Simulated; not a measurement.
Hs, 108 electrons, occupied as [Rn] 5f14 6d6 7d2 (not the ground configuration). Method: scalar-relativistic Kohn-Sham, RPBE, spin-polarised, spherical densities, point nucleus; open shells are filled with parallel spins first (spin-orbit coupling, left out, can overturn this in heavy ions); computed with a radial shooting solver on a logarithmic mesh with Libxc functionals.

Local quantities along the radius. ELF = 1/(1 + alpha^2) is the electron localisation function; alpha = (tau - tau_W)/tau_unif compares the Pauli kinetic energy density with that of the uniform gas (summed over spins). tau is taken from the large components.

```
   r/bohr * ELF (the largest magnitude, 1, reaches the edge; | marks zero)
0.0007769 |                                                      *
 0.001096 |                                                      *
 0.001546 |                                                      *
  0.00218 |                                                      *
 0.003076 |                                                      *
 0.004339 |                                                     *
  0.00612 |                                                   *
 0.008633 |                                       *
  0.01218 |                     *
  0.01718 |                    *
  0.02423 |                                   *
  0.03418 |                                        *
  0.04821 |                         *
    0.068 |                     *
  0.09592 |                                     *
   0.1353 |                       *
   0.1909 |                          *
   0.2692 |                                     *
   0.3798 |               *
   0.5357 |                                 *
   0.7556 |                            *
    1.066 |                         *
    1.503 |                             *
    2.121 |                   *
    2.992 |     *
     4.22 |*
    5.952 |        *
    8.396 |         *
    11.84 | *
    16.71 *
```

On this mesh the ELF has minima near r = 0.015, 0.057, 0.16, 0.38, 0.90, 4.2 bohr, which separate the shells, and maxima near 0.034 (0.74), 0.096 (0.69), 0.27 (0.69), 0.64 (0.63), 1.5 (0.55), 7.1 (0.21).

The calculation behind this took 0.57 s of wall time on one thread (processor not recorded).
